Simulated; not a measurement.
Frontier orbitals of C4H12Ge (`C[CH2][GeH2][CH2]C`).

```xyz
17

C    -0.520    1.692    1.255
C    -0.383    0.209    1.569
Ge    1.040   -0.666    0.536
C     0.732   -0.432   -1.389
C    -0.622   -0.961   -1.844
H    -1.310    2.159    1.849
H     0.408    2.233    1.463
H    -0.764    1.861    0.203
H    -0.170    0.055    2.630
H    -1.320   -0.318    1.365
H     1.073   -2.175    0.868
H     2.404   -0.053    0.925
H     0.828    0.633   -1.618
H     1.543   -0.936   -1.922
H    -0.765   -0.828   -2.920
H    -1.445   -0.446   -1.342
H    -0.728   -2.028   -1.630
```

Total charge 0; spin multiplicity 1. Correlated methods include outer-core shells of Ge, which these sets cover unevenly. Scalar relativity is left out up to krypton. All single points use the PBE0-D4/def2-TZVP geometry. It is one conformer, not always the lowest. Basis def2-TZVPP.

```json
{"functional": "PBE", "HOMO (eV)": "-6.60", "LUMO (eV)": "0.09", "gap (eV)": "6.69"}
{"functional": "B97M-V", "HOMO (eV)": "-6.94", "LUMO (eV)": "0.18", "gap (eV)": "7.12"}
{"functional": "PBE0", "HOMO (eV)": "-7.81", "LUMO (eV)": "0.88", "gap (eV)": "8.69"}
{"functional": "B3LYP", "HOMO (eV)": "-7.60", "LUMO (eV)": "0.58", "gap (eV)": "8.18"}
{"functional": "r2SCANh", "HOMO (eV)": "-7.29", "LUMO (eV)": "0.94", "gap (eV)": "8.23"}
{"functional": "r2SCAN0", "HOMO (eV)": "-7.97", "LUMO (eV)": "1.28", "gap (eV)": "9.25"}
{"functional": "HSE06 (plane-wave form)", "HOMO (eV)": "-7.41", "LUMO (eV)": "0.51", "gap (eV)": "7.92"}
{"functional": "BHLYP", "HOMO (eV)": "-8.93", "LUMO (eV)": "1.52", "gap (eV)": "10.45"}
{"functional": "ωB97X-V", "HOMO (eV)": "-10.13", "LUMO (eV)": "2.73", "gap (eV)": "12.86"}
{"functional": "ωB97M-V", "HOMO (eV)": "-10.00", "LUMO (eV)": "2.35", "gap (eV)": "12.35"}
```

A quarter of exact exchange (PBE0) shifts PBE's HOMO by −1.21 eV and its LUMO by +0.79 eV; full exchange at long range (ωB97M-V) shifts them by −3.40 and +2.26 eV. The gap opens from 6.69 to 12.35 eV, since occupied levels lose self-interaction and empty ones feel all the electrons. A positive LUMO is unbound and depends on the basis.

B3LYP here is the variant with VWN-RPA as its local correlation; programs differ in this.

Wall times of runs on this molecule (17 atoms): PBE0-D4/def2-TZVPP single point, 6.5 s; wB97X-V/def2-TZVPP single point, 15 s; B97M-V/def2-TZVPP single point, 19 s; wB97M-V/def2-TZVPP single point, 23 s; PBE0-D4/def2-TZVP relaxation, 53 s. They ran on 4 threads of Arm Neoverse V2. The hosts were shared, and the program was a development build.
